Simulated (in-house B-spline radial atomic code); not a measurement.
LDA exchange-only excitations of the flerovium ion Fl²⁺

Method: LDA exchange-only. Computed with an all-electron radial atomic-structure program (B-spline basis): linear response of the closed shell [Rn] 5f14 6d10 7s2 with the functional's adiabatic kernel; scalar-relativistic (spin-free one-electron X2C), finite nucleus, no spin-orbit coupling, no double excitations, S, P, D and F terms only; shells from n = 5 respond. Only terms of natural parity with L up to 3 were computed.

The configuration is carried over from the isoelectronic series.

Spin-orbit coupling is strong here, so these LS terms don't match observed levels.

Command:
```bash
python run_td.py task.json out
```
Settings (radii: box in bohr, nucleus in fm):
```
Z                        114
electrons                112
configuration            [Rn] 5f14 6d10 7s2
hamiltonian              x2c
method                   lda,
box_radius               29.48
rms_radius               6.10357
intervals                72
```

Run time, properties included: 1.9 s on 1 thread of AMD EPYC 9R45 96-Core Processor (Zen 5) (shared host).

The lowest states, in the order of their Tamm-Dancoff energies; the method's threshold (minus the highest occupied level) is 29.276 eV. Labels give the largest channel, * marks a mixed state, and oscillator strengths are full-response dipole values. Semilocal kernels can invert the small singlet-triplet splittings of Rydberg terms. Energies in eV:

```
     state  full response  Tamm-Dancoff  oscillator strength
7s → 7p 3P         12.729        12.815                    -
7s → 7p 1P         14.506        14.608                0.548
6d → 7p 3P         15.378        15.402                    -
6d → 7p 3F              ?             ?                    -
6d → 7p 1F              ?             ?                    -
6d → 7p 1P         17.238        17.565                 1.89
7s → 8s 3S         20.169        20.176                    -
7s → 8s 1S         20.623        20.639                    -
7s → 7d 3D         22.203        22.212                    -
7s → 7d 1D         22.447        22.449                    -
6d → 8s 3D         22.503        22.504                    -
6d → 8s 1D         22.630        22.637                    -
7s → 8p 3P         23.315        23.321                    -
7s → 8p 1P         23.535        23.561               0.0157
6d → 7d 3S         24.243        24.257                    -
6d → 7d 3D         24.549        24.552                    -
```

**Question.** Where does 6d → 7p 3F lie?

**Answer.** At 15.418 eV in full response, 15.440 eV in Tamm-Dancoff.

**Question.** Where does 6d → 7p 1F lie?

**Answer.** At 15.960 eV in full response, 15.968 eV in Tamm-Dancoff.

**Question.** How large is the singlet-triplet splitting of 7s → 7p (P terms) in Tamm-Dancoff?

**Answer.** 1.79 eV, from the unrounded values.

**Question.** What polarisabilities and dispersion coefficient does the method give?

**Answer.** Dipole 12.64 bohr³, quadrupole 40.16 bohr⁵, C6 117 hartree·bohr⁶ for two such species.
